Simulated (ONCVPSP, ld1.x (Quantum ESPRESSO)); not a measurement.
Pseudopotentials across the periodic table

Generated with ld1.x 7.5 (TM, RRKJ, ultrasoft, PAW), atompaw 4.2 or ONCVPSP 4.0.1. The cutoff is in Ry: for ld1.x and atompaw files where the sum of valence levels is converged to 10 mRy in a Bessel basis, for ONCV files where the hardest occupied wave has 1 mHa per electron of residual kinetic energy. The error is the largest all-electron minus pseudo excitation energy over each file’s own test configurations (ionisations up to +4, promotions, holes and added fractions of an electron), all of which were solved. The labels leave out finer settings (local radius, basis sizes, second energies), which also bear on the numbers. Spin-polarised tests are not counted. The rows are a selection from randomly drawn settings: files with unsolved tests, undetermined cutoffs or missed reference levels are left out.

A true bound ghost makes a file unfit for plane-wave use even where its test errors are small: the radial tests pick states by their node count and pass the ghost by.

| element | potential | cutoff (Ry) | largest error (meV) | bound ghosts |
| --- | --- | --- | --- | --- |
| Mg | ONCV, PBE, scalar-relativistic, rc 1.10/1.15 (sp), local smoothed, core correction yes, reference 2s2 2p6 3s2, qcut 13.7/10.1, projectors 2/1 | 97 | -400 | none |
| Nb | TM, PBE, scalar-relativistic, rc 2.95/3.45/1.70 (spd), local d, core correction no, reference 4d4 5s1 5p0 | 35 | +310 | s, p |
| Yb | RRKJ, BLYP, scalar-relativistic, rc 1.55/2.20/1.80/1.65 (spdf), local s, core correction yes, reference 5s2 5p6 5d1 6s0 6p0 | 60 | +694 | f |
| Po | TM, LDA (PZ), scalar-relativistic, rc 1.35/2.45/1.00 (spd), local s, core correction no, reference 5d10 6s2 6p3.75 | 160 | +30 | none |

Fill in the row for W: ONCV, PBE, scalar-relativistic, rc 2.85/1.40/2.15/2.70 (spdf), local smoothed, core correction yes, reference 5p6 5d4 6s2, qcut 2.1/6.9/6.8/4.8, projectors 3/2/2/2.

cutoff 54 Ry, largest error -39 meV, bound ghosts: s.

Fill in the row for Al: ONCV, PBEsol, scalar-relativistic, rc 1.10/0.90 (sp), local smoothed, core correction yes, reference 2s2 2p6 3s1.75 3p1.25, qcut 13.4/19.5, projectors 2/2.

cutoff 235 Ry, largest error +0.3 meV, bound ghosts: none.

Timing: 6 timed runs behind this took 2.3 to 6 s of wall time each (median 3.5 s), on one thread (processor not recorded).
